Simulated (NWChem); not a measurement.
System: C2H9BS; SMILES of its parts CBC.S

Excerpt of the output:

```
             Northwest Computational Chemistry Package (NWChem) 7.3.0
             --------------------------------------------------------

                             Geometry "geometry" -> ""
                             -------------------------

 Output coordinates in angstroms (scale by  1.889725989 to convert to a.u.)

  No.       Tag          Charge          X              Y              Z
 ---- ---------------- ---------- -------------- -------------- --------------
    1 B                    5.0000    -0.00425500    -0.64613200     0.46879300
    2 H                    1.0000     0.00255700    -0.48317800     1.69468100
    3 C                    6.0000     1.36968600    -1.22960300    -0.13763500
    4 H                    1.0000     1.43651600    -2.29838400     0.16384600
    5 H                    1.0000     2.29328700    -0.74367700     0.24170600
    6 H                    1.0000     1.40769300    -1.22165100    -1.24981000
    7 C                    6.0000    -1.38235300    -1.19364800    -0.14988600
    8 H                    1.0000    -1.48531100    -2.26636400     0.12783200
    9 H                    1.0000    -1.41228100    -1.15919900    -1.26213300
   10 H                    1.0000    -2.29482400    -0.68744100     0.23268200
   11 S                   16.0000     0.11259400     1.40356200     0.00617500
   12 H                    1.0000    -0.12880200     1.41373500    -1.34083200
   13 H                    1.0000    -1.16251500     1.80639000     0.28062300

 Effective nuclear repulsion energy (a.u.)     158.8559620882

                              NWChem Property Module
                              ----------------------

  itol2e modified to match energy
  convergence criterion.

                                 NWChem DFT Module
                                 -----------------

 Summary of "ao basis" -> "ao basis" (spherical)
 ------------------------------------------------------------------------------
       Tag                 Description            Shells   Functions and Types
 ---------------- ------------------------------  ------  ---------------------
 B                         def2-tzvp                11       31   5s3p2d1f
 H                         def2-tzvp                 4        6   3s1p
 C                         def2-tzvp                11       31   5s3p2d1f
 S                         def2-tzvp                13       37   5s5p2d1f

  itol2e modified to match energy
  convergence criterion.

            General Information
            -------------------
          SCF calculation type: DFT
          Wavefunction type:  closed shell.
          No. of atoms     :    13
          No. of electrons :    42
           Alpha electrons :    21
            Beta electrons :    21
          Charge           :     0
          Spin multiplicity:     1
          Use of symmetry is: off; symmetry adaption is: off
          Maximum number of iterations: 150
          AO basis - number of functions:   184
                     number of shells:    82
          Convergence on energy requested:  1.00D-07
          Convergence on density requested:  1.00D-05
          Convergence on gradient requested:  5.00D-04

              XC Information
              --------------
                         PBE0 Method XC Functional
                     Hartree-Fock (Exact) Exchange  0.250
          PerdewBurkeErnzerhof Exchange Functional  0.750
            Perdew 1991 LDA Correlation Functional  1.000 local
           PerdewBurkeErnz. Correlation Functional  1.000 non-local

             Grid Information
             ----------------
          Grid used for XC integration:  fine
          Radial quadrature: Mura-Knowles
          Angular quadrature: Lebedev.
          Tag              B.-S. Rad. Rad. Pts. Rad. Cut. Ang. Pts.
          ---              ---------- --------- --------- ---------
          B                   0.85       70          10.0       590
          H                   0.35       60          13.0       590
          C                   0.70       70          12.0       590
          S                   1.00      123          12.0       770
          Grid pruning is: on
          Number of quadrature shells:   873
          Spatial weights used:  Erf1

      Superposition of Atomic Density Guess
      -------------------------------------

 Sum of atomic energies:        -501.85515340

      Non-variational initial energy
      ------------------------------

 Total energy =    -504.052454
 1-e energy   =   -1002.210876
 2-e energy   =     339.302460
 HOMO         =      -0.340512
 LUMO         =       0.050495

------------------------------------------------------------
EAF file 0: "./job.aoints.0" size=669515776 bytes
------------------------------------------------------------
               write      read    awrite     aread      wait
               -----      ----    ------     -----      ----
     calls:     1277         0         0         0         0
   data(b): 6.70e+08  0.00e+00  0.00e+00  0.00e+00
   time(s): 0.00e+00  0.00e+00  0.00e+00  0.00e+00  0.00e+00
rate(mb/s): 0.00e+00  0.00e+00
------------------------------------------------------------

   convergence    iter        energy       DeltaE   RMS-Dens  Diis-err
 ---------------- ----- ----------------- --------- --------- ---------
 d= 0,ls=0.0,diis     1   -504.3681308703 -6.63D+02  4.21D-03  7.10D-01
 d= 0,ls=0.0,diis     2   -504.4004656208 -3.23D-02  2.65D-03  2.20D-01
 d= 0,ls=0.0,diis     3   -504.4240015667 -2.35D-02  8.92D-04  6.91D-02
 d= 0,ls=0.0,diis     4   -504.4334309098 -9.43D-03  1.45D-04  1.18D-03
 d= 0,ls=0.0,diis     5   -504.4336073062 -1.76D-04  2.77D-05  4.61D-05
  Resetting Diis
 d= 0,ls=0.0,diis     6   -504.4336135364 -6.23D-06  6.00D-06  1.71D-06
 d= 0,ls=0.0,diis     7   -504.4336137607 -2.24D-07  3.08D-06  1.99D-07
 d= 0,ls=0.0,diis     8   -504.4336137630 -2.37D-09  1.43D-06  1.84D-07

         Total DFT energy =     -504.433613763026
      One electron energy =    -1006.585771481348
           Coulomb energy =      386.927123813536
    Exchange-Corr. energy =      -43.630928183448
 Nuclear repulsion energy =      158.855962088234

 Numeric. integr. density =       41.999987178151

                       DFT Final Molecular Orbital Analysis
                       ------------------------------------

[...]

          -----------------------
          Electric field gradient
          -----------------------

 1 a.u. = 0.324123 10**(16) esu/cm**3  ( or statvolts/cm**2 ) = 0.97174 10**(22) v/m**2

 ------------------------------------------------------------
   Atom      X         Y         Z
 ------------------------------------------------------------
    1 B   -0.00804  -1.22101   0.88589
 ------------------------------------------------------------

 Electric field gradient in molecular frame (a.u.)
         XX             YY             ZZ             XY             XZ             YZ
 ------------------------------------------------------------------------------------------
        0.209629      -0.328119       0.118490      -0.009082       0.008148       0.157701

 Principal components (a.u.) and orientation
 of principal axis w.r.t. absolute frame                      Asymmetry parameter eta
 --------------------------------------------------------------------------------------
       -0.378401       0.210441       0.167961                       0.112261

        0.018912       0.992725      -0.118912
        0.952888       0.018116       0.302782
       -0.302734       0.119036       0.945612

 ------------------------------------------------------------
   Atom      X         Y         Z
 ------------------------------------------------------------
    2 H    0.00483  -0.91307   3.20248
 ------------------------------------------------------------

 Electric field gradient in molecular frame (a.u.)
         XX             YY             ZZ             XY             XZ             YZ
 ------------------------------------------------------------------------------------------
        0.092873       0.073577      -0.166450      -0.000576      -0.001171      -0.032999

 Principal components (a.u.) and orientation
 of principal axis w.r.t. absolute frame                      Asymmetry parameter eta
 --------------------------------------------------------------------------------------
       -0.170910       0.092890       0.078020                       0.087006

        0.004691       0.999601       0.027849
        0.133768      -0.028226       0.990611
        0.991002      -0.000921      -0.133847

 ------------------------------------------------------------
   Atom      X         Y         Z
 ------------------------------------------------------------
    3 C    2.58833  -2.32361  -0.26009
 ------------------------------------------------------------

 Electric field gradient in molecular frame (a.u.)
         XX             YY             ZZ             XY             XZ             YZ
 ------------------------------------------------------------------------------------------
        0.081911      -0.031506      -0.050405      -0.069176      -0.055343       0.030548

 Principal components (a.u.) and orientation
 of principal axis w.r.t. absolute frame                      Asymmetry parameter eta
 --------------------------------------------------------------------------------------
        0.136014      -0.073296      -0.062717                       0.077776

        0.853420       0.102862       0.510974
       -0.410892      -0.470396       0.780958
       -0.320691       0.876440       0.359180

 ------------------------------------------------------------
   Atom      X         Y         Z
 ------------------------------------------------------------
    4 H    2.71462  -4.34332   0.30962
 ------------------------------------------------------------

 Electric field gradient in molecular frame (a.u.)
         XX             YY             ZZ             XY             XZ             YZ
 ------------------------------------------------------------------------------------------
        0.137612      -0.243058       0.105445       0.020647      -0.008435       0.108180

 Principal components (a.u.) and orientation
 of principal axis w.r.t. absolute frame                      Asymmetry parameter eta
 --------------------------------------------------------------------------------------
       -0.275098       0.140297       0.134801                       0.019981

       -0.053640       0.852063       0.520684
        0.960190      -0.099146       0.261162
       -0.274150      -0.513964       0.812824

 ------------------------------------------------------------
   Atom      X         Y         Z
 ------------------------------------------------------------
    5 H    4.33368  -1.40535   0.45676
 ------------------------------------------------------------

 Electric field gradient in molecular frame (a.u.)
         XX             YY             ZZ             XY             XZ             YZ
 ------------------------------------------------------------------------------------------
       -0.144305       0.055195       0.089110      -0.153976      -0.118854      -0.060991

 Principal components (a.u.) and orientation
 of principal axis w.r.t. absolute frame                      Asymmetry parameter eta
 --------------------------------------------------------------------------------------
       -0.276769       0.141424       0.135345                       0.021965

        0.826537      -0.557863       0.074994
        0.446375       0.568451      -0.691095
        0.342906       0.604692       0.718863

 ------------------------------------------------------------
   Atom      X         Y         Z
 ------------------------------------------------------------
    6 H    2.66015  -2.30859  -2.36180
 ------------------------------------------------------------

 Electric field gradient in molecular frame (a.u.)
         XX             YY             ZZ             XY             XZ             YZ
 ------------------------------------------------------------------------------------------
        0.139025       0.135061      -0.274086      -0.002230       0.010876       0.007147

 Principal components (a.u.) and orientation
 of principal axis w.r.t. absolute frame                      Asymmetry parameter eta
 --------------------------------------------------------------------------------------
       -0.274499       0.140151       0.134348                       0.021137

       -0.026382       0.924687       0.379814
       -0.017586      -0.380317       0.924689
        0.999497       0.017716       0.026295

 ------------------------------------------------------------
   Atom      X         Y         Z
 ------------------------------------------------------------
    7 C   -2.61227  -2.25567  -0.28324
 ------------------------------------------------------------

 Electric field gradient in molecular frame (a.u.)
         XX             YY             ZZ             XY             XZ             YZ
 ------------------------------------------------------------------------------------------
        0.082715      -0.032554      -0.050162       0.074679       0.063644       0.030247

 Principal components (a.u.) and orientation
 of principal axis w.r.t. absolute frame                      Asymmetry parameter eta
 --------------------------------------------------------------------------------------
        0.144870      -0.075733      -0.069137                       0.045537

        0.844735      -0.360655      -0.395413
        0.413483      -0.029277       0.910041
        0.339787       0.932240      -0.124393

 ------------------------------------------------------------
   Atom      X         Y         Z
 ------------------------------------------------------------
    8 H   -2.80683  -4.28281   0.24157
 ------------------------------------------------------------

 Electric field gradient in molecular frame (a.u.)
         XX             YY             ZZ             XY             XZ             YZ
 ------------------------------------------------------------------------------------------
        0.135343      -0.245345       0.110002      -0.033617       0.011538       0.099929

 Principal components (a.u.) and orientation
 of principal axis w.r.t. absolute frame                      Asymmetry parameter eta
 --------------------------------------------------------------------------------------
       -0.274583       0.140153       0.134431                       0.020839

        0.086145       0.830602      -0.550164
        0.963631       0.070750       0.257699
       -0.252970       0.552354       0.794299

 ------------------------------------------------------------
   Atom      X         Y         Z
 ------------------------------------------------------------
    9 H   -2.66882  -2.19057  -2.38509
 ------------------------------------------------------------

 Electric field gradient in molecular frame (a.u.)
         XX             YY             ZZ             XY             XZ             YZ
 ------------------------------------------------------------------------------------------
        0.139095       0.134398      -0.273493       0.002537      -0.007620       0.016886

 Principal components (a.u.) and orientation
 of principal axis w.r.t. absolute frame                      Asymmetry parameter eta
 --------------------------------------------------------------------------------------
       -0.274335       0.140204       0.134131                       0.022137

        0.018667       0.916951      -0.398564
       -0.041387       0.399000       0.916016
        0.998969      -0.000604       0.045398

[...]
```

Level: PBE0/def2-TZVP. Coordinates come from a PBE-D3(BJ)/def2-SVP optimisation. NWChem prints the field gradient with the sign opposite to the second derivative of the potential.

**Question.** Reconstruct the input file.

**Answer.** This is not unique; one that fits is the input that was run:
```
start job
memory heap 200 mb stack 900 mb global 1100 mb
geometry units angstroms noautosym nocenter noautoz
  B     -0.004255    -0.646132     0.468793
  H      0.002557    -0.483178     1.694681
  C      1.369686    -1.229603    -0.137635
  H      1.436516    -2.298384     0.163846
  H      2.293287    -0.743677     0.241706
  H      1.407693    -1.221651    -1.249810
  C     -1.382353    -1.193648    -0.149886
  H     -1.485311    -2.266364     0.127832
  H     -1.412281    -1.159199    -1.262133
  H     -2.294824    -0.687441     0.232682
  S      0.112594     1.403562     0.006175
  H     -0.128802     1.413735    -1.340832
  H     -1.162515     1.806390     0.280623
end
basis spherical
  B library def2-tzvp
  H library def2-tzvp
  C library def2-tzvp
  S library def2-tzvp
end
dft
  xc pbe0
  iterations 150
  semidirect filesize 400000000
end
property
  efieldgrad
end
task dft property
```
